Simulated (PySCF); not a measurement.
Isomers of C3H11FSi2, mass 122.038 u with the commonest isotopes. Level of theory: PBE0-D3(BJ)/def2-SVP geometry optimisation, gas phase (PySCF 2.14.0). One conformer each, none proved a minimum here; rigid rotors.

**Question.** Order these by rotational constant A, largest first.
A. `[F:1][CH2:2][SiH2:3][CH2:4][CH2:5][SiH3:6]` with F1–C2–Si3–C4 -55°, C2–Si3–C4–C5 176°, Si3–C4–C5–Si6 -179°
B. `[F:1][CH2:2][C@@H:3]([SiH3:4])[CH2:5][SiH3:6]` with F1–C2–C3–Si4 172°, C2–C3–C5–Si6 58°
C. `[CH3:1][C@H:2]([F:3])[CH:4]([SiH3:5])[SiH3:6]` with C1–C2–C4–Si5 77°
D. `[CH3:1][SiH2:2][C@H:3]([F:4])[CH2:5][SiH3:6]` with C1–Si2–C3–F4 57°, Si2–C3–C5–Si6 165°
E. `[CH3:1][C@@H:2]([CH2:3][F:4])[SiH2:5][SiH3:6]` with C1–C2–C3–F4 66°, C1–C2–Si5–Si6 -67°

**Answer.** A (5202 MHz), D (4393 MHz), B (3148 MHz), E (2650 MHz), C (2387 MHz).

**Question.** Order these by rotational constant C, smallest first.
A. `[CH3:1][SiH2:2][C@H:3]([F:4])[CH2:5][SiH3:6]` with C1–Si2–C3–F4 57°, Si2–C3–C5–Si6 165°
B. `[CH3:1][C@@H:2]([CH2:3][F:4])[SiH2:5][SiH3:6]` with C1–C2–C3–F4 66°, C1–C2–Si5–Si6 -67°
C. `[CH3:1][C@H:2]([F:3])[CH:4]([SiH3:5])[SiH3:6]` with C1–C2–C4–Si5 77°
D. `[F:1][CH2:2][SiH2:3][CH2:4][CH2:5][SiH3:6]` with F1–C2–Si3–C4 -55°, C2–Si3–C4–C5 176°, Si3–C4–C5–Si6 -179°
E. `[F:1][CH2:2][C@@H:3]([SiH3:4])[CH2:5][SiH3:6]` with F1–C2–C3–Si4 172°, C2–C3–C5–Si6 58°

**Answer.** D (682.0 MHz), E (973.1 MHz), A (1003 MHz), C (1236 MHz), B (1293 MHz).

**Question.** Order these by dipole moment, largest first.
A. `[CH3:1][SiH2:2][C@H:3]([F:4])[CH2:5][SiH3:6]` with C1–Si2–C3–F4 57°, Si2–C3–C5–Si6 165°
B. `[CH3:1][C@@H:2]([CH2:3][F:4])[SiH2:5][SiH3:6]` with C1–C2–C3–F4 66°, C1–C2–Si5–Si6 -67°
C. `[CH3:1][C@H:2]([F:3])[CH:4]([SiH3:5])[SiH3:6]` with C1–C2–C4–Si5 77°
D. `[F:1][CH2:2][SiH2:3][CH2:4][CH2:5][SiH3:6]` with F1–C2–Si3–C4 -55°, C2–Si3–C4–C5 176°, Si3–C4–C5–Si6 -179°
E. `[F:1][CH2:2][C@@H:3]([SiH3:4])[CH2:5][SiH3:6]` with F1–C2–C3–Si4 172°, C2–C3–C5–Si6 58°

**Answer.** B (2.19 D), E (1.80 D), A (1.67 D), D (1.54 D), C (1.38 D).

```
                  SMILES  point group  Ia (u·Å²)  Ib (u·Å²)  Ic (u·Å²)      κ  μa (D)  μb (D)  μc (D)
C[C@H](F)C([SiH3])[SiH3]           C1     211.76     280.13     408.79  -0.01    0.76    1.14    0.12
  C[SiH2][C@H](F)C[SiH3]           C1     115.04     491.91     504.10  -0.99    0.73    1.41    0.55
        FC[SiH2]CC[SiH3]           C1      97.14     677.22     741.07  -0.97    0.26    1.27    0.84
 FC[C@@H]([SiH3])C[SiH3]           C1     160.55     387.67     519.37  -0.70    1.75    0.30    0.28
 C[C@@H](CF)[SiH2][SiH3]           C1     190.67     321.62     390.73  -0.59    1.88    1.05    0.42
```

Run times: 5 timed runs behind this (PBE0-D3(BJ)/def2-SVP geometry optimisation; inputs of 17 atoms) took 44 s to 2.6 min of wall time each (median 75 s), on one thread (processor not recorded).
